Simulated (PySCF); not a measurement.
Problem. Give a PBE0-D3(BJ)/def2-SVP geometry of `[CH3][Ag]<-[C-]#[O+]` (Ag(CO)Me). (Singlet state.)

Solution. 
```
atom  x, y, z in Å
Ag1   -0.0118    0.0033    0.5992
C2    -0.0894    0.0622    2.6420
O3    -0.1286    0.0866    3.7681
C4     0.0693   -0.0554   -1.4740
H5    -0.9432   -0.0302   -1.9079
H6     0.5655   -0.9745   -1.8249
H7     0.6301    0.8060   -1.8710
```

Orientation and origin are arbitrary. Atoms count from 1 in this order. The Ag–C distances run from 2.045 Å (Ag1–C2) to 2.076 Å (Ag1–C4), a spread of 0.031 Å. The 4 heavy atoms lie on one line within 0.05 Å.

Bonds between heavy atoms (Å): Ag1–C2 2.045, Ag1–C4 2.076, C2–O3 1.127.

Level of theory: PBE0-D3(BJ)/def2-SVP geometry optimisation, gas phase, def2 core potentials past Kr (PySCF 2.14.0).

Point group: C3v (tolerance 0.08 Å). Whether it is a minimum is left open (no frequencies).

Run time: the PBE0-D3(BJ)/def2-SVP geometry optimisation behind this (7 atoms in its input) took 55 s of wall time on one thread of Intel Xeon Platinum 8259CL, with a peak memory of 0.35 GiB. The host was shared with other jobs.
